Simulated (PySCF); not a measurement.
Compound: C7H12N2.
Atom-mapped SMILES: `[CH2:1]=[CH:2][N:3]1[CH2:4][CH2:5][CH2:6][N:7]1[CH:8]=[CH2:9]`

Cartesian coordinates in Å at the PBE0-D3(BJ)/def2-SVP level; atoms count from 1:
```xyz
21
C7H12N2 angstrom
C     -1.8896   -1.6358   -0.1736
C     -0.5952   -1.3526   -0.3936
N      0.0785   -0.2289    0.0305
C     -0.6223    1.0094    0.3482
C      0.3473    2.1062   -0.0980
C      1.1976    1.3658   -1.1313
N      1.3252    0.0378   -0.5481
C      2.4271   -0.1899    0.2837
C      2.4303   -0.8549    1.4439
H     -2.3031   -2.5750   -0.5409
H     -2.5513   -0.9752    0.3901
H      0.0546   -2.0497   -0.9307
H     -0.8802    1.0775    1.4175
H     -1.5660    1.0430   -0.2271
H      0.9834    2.4277    0.7410
H     -0.1683    2.9903   -0.4979
H      2.1856    1.8134   -1.3030
H      0.6742    1.2914   -2.0990
H      3.3584    0.1874   -0.1519
H      1.5084   -1.2517    1.8730
H      3.3719   -1.0288    1.9653
```

NICS is the negative of the GIAO shielding at a point without a nucleus: at the ring centre (0) and 1 Å above and below it (1); zz is the component along the ring normal. Level: GIAO KT2/pcSseg-1 (PySCF, non-relativistic, gas phase) on the PBE0-D3(BJ)/def2-SVP geometry, one conformer.

Ring bond lengths (Å): N3–C4 1.458, C4–C5 1.530, C5–C6 1.529, C6–N7 1.456, N7–N3 1.400.

Question: What do the NICS probes read (ppm)?

Answer: 
```tsv
ring	type	NICS(0)	NICS(1), two faces	NICS(1)zz, two faces	rms pucker (Å)	centre to ring atoms, mean (Å)
N3–C4–C5–C6–N7	5-membered ring with 2 N; formal bonds all single	-8.8	-4.5 / -4.2	-6.0 / -5.8	0.17	1.24
```

Question: What can be read from them?

Answer: 
- N3–C4–C5–C6–N7: mean NICS(1)zz -5.9 ppm, shielded. C4, C5, C6 have four or more neighbours, so the value isn't read as a sign of a π ring current.

Question: At the first NICS(1) probe listed for ring N3–C4–C5–C6–N7, 1 Å off the ring, what do the in-plane components average?

Answer: The isotropic value is a third of the trace: (3 × -4.5 − (-6.0))/2 = -3.8 ppm.

Question: Give the inner angles of the rings.

Answer: 
- N3–C4–C5–C6–N7: N3 110.9°, C4 103.9°, C5 101.7°, C6 102.7°, N7 105.1°; sum 524.3° against 540° for a flat convex ring.

Question: What are the shieldings of the ring atoms and their hydrogens in the same run (means over atoms taken as equivalent)?

Answer: 
```csv
atoms,environment,σ isotropic (ppm)
N3 (×2),hydrazine nitrogen,115.6
C4 (×2),sp3 carbon bound to nitrogen,133.0
C5,ring CH2 carbon,154.3
H13 (×4),methylene hydrogen,28.30
H15 (×2),methylene hydrogen,29.29
```

Question: How do the values depend on the level or the medium?

Answer: 
| level | NICS(0), N3–C4–C5–C6–N7 | mean NICS(1)zz, N3–C4–C5–C6–N7 |
| --- | --- | --- |
| KT2/pcSseg-1, gas | -8.8 | -5.9 |
| PBE0/pcSseg-1, gas | -8.9 | -5.5 |
| PBE0/pcSseg-1, IEF-PCM cyclohexane | -8.8 | -5.5 |
| PBE0/pcSseg-1, IEF-PCM methanol | -8.8 | -5.5 |

The geometry is the same throughout; the continuum's cavity takes Bondi-type radii × 1.2.

Wall time of the runs with 21 atoms in the input: PBE0/pcSseg-1 NMR shielding (3 runs), 28 to 31 s each; KT2/pcSseg-1 NMR shielding, 44 s. They ran on one thread of Intel Xeon 6975P-C. Each time covers all that its run computed. The hosts were shared with other jobs.
